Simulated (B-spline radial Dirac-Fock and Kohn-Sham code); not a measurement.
**Relativistic shifts of the levels of Hs²⁺**

System: hassium as Hs²⁺ in the configuration 1s2 2s2 2p6 3s2 3p6 3d10 4s2 4p6 4d10 4f14 5s2 5p6 5d10 5f14 6s2 6p6 6d5 7s1 (predicted ground configuration).

Both columns are ΔSCF binding energies of the configuration average from a radial B-spline solver: non-relativistic Hartree-Fock with a point nucleus, and Dirac-Fock with a finite nucleus and the Coulomb interaction alone, averaged over the two j levels with weights 2j+1.

```csv
shell,Hartree-Fock (eV),Dirac-Fock (eV),shift (eV),shift (%)
1s,140885.6,174376.1,+33490.49,+23.77
2s,25426.3,34994.3,+9568.03,+37.63
2p,24702.1,28059.4,+3357.37,+13.59
3s,6842.2,9367.2,+2524.99,+36.90
3p,6476.7,7457.5,+980.88,+15.14
3d,5800.3,5770.0,-30.30,-0.52
4s,1936.0,2671.5,+735.46,+37.99
4p,1756.4,2035.7,+279.20,+15.90
4d,1421.6,1410.5,-11.17,-0.79
4f,950.7,874.9,-75.72,-7.96
5s,488.3,692.5,+204.12,+41.80
5p,409.9,479.9,+69.99,+17.07
5d,268.2,259.0,-9.15,-3.41
5f,88.12,69.16,-18.97,-21.52
6p,68.10,78.73,+10.63,+15.61
6d,30.16,26.95,-3.21,-10.65
7s,20.19,26.38,+6.20,+30.70
```

Relativity binds 1s, 2s, 2p, 3s, 3p, 4s, 4p, 5s, 5p, 6p, 7s more strongly, among those listed most of all 5s in relative terms, and 3d, 4d, 4f, 5d, 5f, 6d more weakly, because the contracted s and p shells screen the nucleus better.

Values without a named source are computed, but for edge energies of neutral atoms, which are taken from tables.
